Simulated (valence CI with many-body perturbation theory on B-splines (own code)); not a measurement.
## Forbidden lines of Sg⁹⁹⁺

Calculated by relativistic CI+MBPT: five valence electrons over a frozen Dirac-Fock core [He], radial functions for each j: 9 s, 9 p, 8 d, 6 f, 3 g, 1 h, with the one-electron correlation potential Σ1, the two-electron term Σ2, the three-electron term Σ3, Breit, model QED; selected CI, second order for the rest (own B-spline code, finite nucleus).

The last digits are not significant, and no measured levels were compared; by estimate large intervals hold to a few tenths of a per cent, small ones and those within an open d or f shell to about a per cent. Among the levels kept, up to 1500 cm⁻¹ of a level comes from second order outside the variational space, and about a tenth of that is noise between levels of different J, which matters for small intervals.

Lines 1 to 50 of 78 in falling wavelength, among levels below 236920 × 10³ cm⁻¹, chosen from the decays that carry over 1 % of a level's rate. Wavelengths and rates use the calculated energies. Electric multipoles are in the length gauge, E1 and E2 with the static RPA response of the core. Weak lines are less certain than strong ones. Lines between different terms over intervals too small for the method are left out, as are lines whose strength nearly cancels.

Levels are named by their leading jj configuration (3d3/2^4 stands for four electrons in 3d with j = 3/2), which in mixed levels can hold well under half, so a name can repeat and another be missing. Letters in brackets count levels of one name in rising energy.

| λ vac (nm) | Upper | Lower | Type | A (s⁻¹) | Branch % |
| --- | --- | --- | --- | --- | --- |
| 0.3800 | (2s^2 2p1/2 2p3/2 3d5/2) J=9/2 | (2s^2 2p1/2 2p3/2 3s) J=5/2 | E2 | 4.11e+10 | 1.3 |
| 0.1512 | (2s^2 2p1/2 2p3/2^2) J=3/2 | (2s^2 2p1/2^2 2p3/2) J=3/2 | M1 | 4.39e+12 | 99.1 |
| 0.1510 | (2s^2 2p1/2 2p3/2^2) J=5/2 | (2s^2 2p1/2^2 2p3/2) J=3/2 | M1 | 7.25e+11 | 83.7 |
| 0.1510 | (2s^2 2p1/2 2p3/2^2) J=5/2 | (2s^2 2p1/2^2 2p3/2) J=3/2 | E2 | 1.41e+11 | 16.3 |
| 0.1507 | (2s^2 2p1/2 2p3/2 3p3/2) J=5/2 [a] | (2s^2 2p1/2^2 3p3/2) J=3/2 | M1 | 2.75e+12 | 3.0 |
| 0.1506 | (2s^2 2p1/2 2p3/2 3p3/2) J=1/2 [a] | (2s^2 2p1/2^2 3p3/2) J=3/2 | M1 | 2.06e+12 | 2.2 |
| 0.1505 | (2s^2 2p1/2 2p3/2 3p3/2) J=3/2 [a] | (2s^2 2p1/2^2 3p3/2) J=3/2 | M1 | 1.13e+12 | 1.2 |
| 0.1505 | (2s^2 2p1/2 2p3/2 3d5/2) J=7/2 [a] | (2s^2 2p1/2^2 3d5/2) J=5/2 | M1 | 2.64e+12 | 2.8 |
| 0.1505 | (2s^2 2p1/2 2p3/2 3p1/2) J=1/2 | (2s^2 2p1/2^2 3p1/2) J=1/2 | M1 | 2.97e+12 | 16.1 |
| 0.1504 | (2s^2 2p1/2 2p3/2 3p1/2) J=3/2 [a] | (2s^2 2p1/2^2 3p1/2) J=1/2 | M1 | 2.03e+12 | 10.1 |
| 0.1504 | (2s^2 2p1/2 2p3/2 3d5/2) J=9/2 | (2s^2 2p1/2^2 3d5/2) J=5/2 | E2 | 7.79e+10 | 2.4 |
| 0.1504 | (2s^2 2p3/2^3) J=3/2 | (2s^2 2p1/2 2p3/2^2) J=1/2 | M1 | 1.11e+12 | 8.9 |
| 0.1497 | (2s^2 2p1/2 2p3/2 3p3/2) J=3/2 [b] | (2s^2 2p1/2^2 3p3/2) J=3/2 | M1 | 1.86e+12 | 2.0 |
| 0.1491 | (2s^2 2p1/2 2p3/2^2) J=1/2 | (2s^2 2p1/2^2 2p3/2) J=3/2 | M1 | 2.26e+12 | 95.5 |
| 0.1491 | (2s^2 2p1/2 2p3/2^2) J=1/2 | (2s^2 2p1/2^2 2p3/2) J=3/2 | E2 | 1.07e+11 | 4.5 |
| 0.1485 | (2s^2 2p1/2 2p3/2 3p1/2) J=3/2 [b] | (2s^2 2p1/2^2 3p1/2) J=1/2 | M1 | 9.56e+11 | 2.5 |
| 0.1485 | (2s^2 2p3/2^3) J=3/2 | (2s^2 2p1/2 2p3/2^2) J=5/2 | M1 | 1.15e+12 | 9.2 |
| 0.1485 | (2s^2 2p3/2^3) J=3/2 | (2s^2 2p1/2 2p3/2^2) J=5/2 | E2 | 2.29e+11 | 1.8 |
| 0.1482 | (2s^2 2p3/2^3) J=3/2 | (2s^2 2p1/2 2p3/2^2) J=3/2 | M1 | 4.55e+12 | 36.4 |
| 0.07085 | (2s^2 2p1/2 2p3/2 3p1/2) J=1/2 | (2s^2 2p1/2 2p3/2^2) J=1/2 | M1 | 9.23e+11 | 5.0 |
| 0.07084 | (2s^2 2p1/2 2p3/2 3p1/2) J=3/2 [a] | (2s^2 2p1/2 2p3/2^2) J=1/2 | E2 | 1.83e+12 | 9.1 |
| 0.07084 | (2s^2 2p1/2 2p3/2 3p1/2) J=3/2 [a] | (2s^2 2p1/2 2p3/2^2) J=1/2 | M1 | 5.24e+11 | 2.6 |
| 0.07081 | (2s^2 2p1/2 2p3/2 3p1/2) J=5/2 | (2s^2 2p1/2 2p3/2^2) J=1/2 | E2 | 4.21e+12 | 19.2 |
| 0.07054 | (2s^2 2p1/2^2 3p1/2) J=1/2 | (2s^2 2p1/2^2 2p3/2) J=3/2 | E2 | 2.15e+13 | 88.3 |
| 0.07054 | (2s^2 2p1/2^2 3p1/2) J=1/2 | (2s^2 2p1/2^2 2p3/2) J=3/2 | M1 | 2.78e+12 | 11.4 |
| 0.07044 | (2s^2 2p1/2 2p3/2 3p1/2) J=1/2 | (2s^2 2p1/2 2p3/2^2) J=5/2 | E2 | 4.36e+12 | 23.6 |
| 0.07043 | (2s^2 2p1/2 2p3/2 3p1/2) J=3/2 [a] | (2s^2 2p1/2 2p3/2^2) J=5/2 | M1 | 1.80e+12 | 9.0 |
| 0.07043 | (2s^2 2p1/2 2p3/2 3p1/2) J=3/2 [a] | (2s^2 2p1/2 2p3/2^2) J=5/2 | E2 | 4.46e+11 | 2.2 |
| 0.07041 | (2s^2 2p1/2 2p3/2 3p1/2) J=3/2 [b] | (2s^2 2p1/2 2p3/2^2) J=1/2 | E2 | 2.38e+12 | 6.2 |
| 0.07041 | (2s^2 2p1/2 2p3/2 3p1/2) J=3/2 [b] | (2s^2 2p1/2 2p3/2^2) J=1/2 | M1 | 3.90e+11 | 1.0 |
| 0.07040 | (2s^2 2p1/2 2p3/2 3p1/2) J=5/2 | (2s^2 2p1/2 2p3/2^2) J=5/2 | E2 | 1.21e+13 | 55.5 |
| 0.07040 | (2s^2 2p1/2 2p3/2 3p1/2) J=5/2 | (2s^2 2p1/2 2p3/2^2) J=5/2 | M1 | 1.32e+12 | 6.0 |
| 0.07038 | (2s^2 2p1/2 2p3/2 3p1/2) J=1/2 | (2s^2 2p1/2 2p3/2^2) J=3/2 | E2 | 6.55e+12 | 35.5 |
| 0.07038 | (2s^2 2p1/2 2p3/2 3p1/2) J=1/2 | (2s^2 2p1/2 2p3/2^2) J=3/2 | M1 | 2.36e+12 | 12.8 |
| 0.07037 | (2s^2 2p1/2 2p3/2 3p1/2) J=3/2 [a] | (2s^2 2p1/2 2p3/2^2) J=3/2 | E2 | 1.23e+13 | 61.6 |
| 0.07034 | (2s^2 2p1/2 2p3/2 3p1/2) J=5/2 | (2s^2 2p1/2 2p3/2^2) J=3/2 | E2 | 3.04e+12 | 13.9 |
| 0.07000 | (2s^2 2p1/2 2p3/2 3p1/2) J=3/2 [b] | (2s^2 2p1/2 2p3/2^2) J=5/2 | E2 | 1.18e+13 | 30.4 |
| 0.07000 | (2s^2 2p1/2 2p3/2 3p1/2) J=3/2 [b] | (2s^2 2p1/2 2p3/2^2) J=5/2 | M1 | 4.46e+11 | 1.2 |
| 0.06994 | (2s^2 2p1/2 2p3/2 3p1/2) J=3/2 [b] | (2s^2 2p1/2 2p3/2^2) J=3/2 | E2 | 1.58e+12 | 4.1 |
| 0.06994 | (2s^2 2p1/2 2p3/2 3p1/2) J=3/2 [b] | (2s^2 2p1/2 2p3/2^2) J=3/2 | M1 | 1.32e+12 | 3.4 |
| 0.06265 | (2s 2p1/2^2 2p3/2 3p3/2) J=7/2 | (2s 2p1/2^2 2p3/2^2) J=3/2 | E2 | 9.33e+11 | 1.1 |
| 0.06207 | (2s^2 2p1/2 2p3/2 3p3/2) J=3/2 [b] | (2s^2 2p1/2 2p3/2^2) J=1/2 | E2 | 4.97e+12 | 5.5 |
| 0.06207 | (2s 2p1/2^2 2p3/2 3p3/2) J=7/2 | (2s 2p1/2^2 2p3/2^2) J=5/2 | E2 | 8.83e+12 | 10.0 |
| 0.06205 | (2s^2 2p1/2 2p3/2 3p3/2) J=5/2 [b] | (2s^2 2p1/2 2p3/2^2) J=1/2 | E2 | 5.05e+12 | 5.2 |
| 0.06197 | (2s^2 2p1/2^2 3p3/2) J=3/2 | (2s^2 2p1/2^2 2p3/2) J=3/2 | E2 | 1.26e+13 | 14.1 |
| 0.06192 | (2s^2 2p1/2 2p3/2 3p3/2) J=5/2 [a] | (2s^2 2p1/2 2p3/2^2) J=5/2 | E2 | 2.00e+12 | 2.2 |
| 0.06190 | (2s^2 2p1/2 2p3/2 3p3/2) J=1/2 [a] | (2s^2 2p1/2 2p3/2^2) J=5/2 | E2 | 3.00e+12 | 3.2 |
| 0.06189 | (2s^2 2p1/2 2p3/2 3p3/2) J=3/2 [a] | (2s^2 2p1/2 2p3/2^2) J=5/2 | E2 | 6.90e+12 | 7.1 |
| 0.06189 | (2s^2 2p1/2 2p3/2 3p3/2) J=7/2 | (2s^2 2p1/2 2p3/2^2) J=5/2 | E2 | 9.10e+12 | 9.4 |
| 0.06187 | (2s^2 2p1/2 2p3/2 3p3/2) J=5/2 [a] | (2s^2 2p1/2 2p3/2^2) J=3/2 | E2 | 8.07e+12 | 8.7 |

The calculation behind this took 2.8 min of wall time on one thread of Intel Xeon Platinum 8581C (Emerald Rapids). The host was shared, so the time is rough.
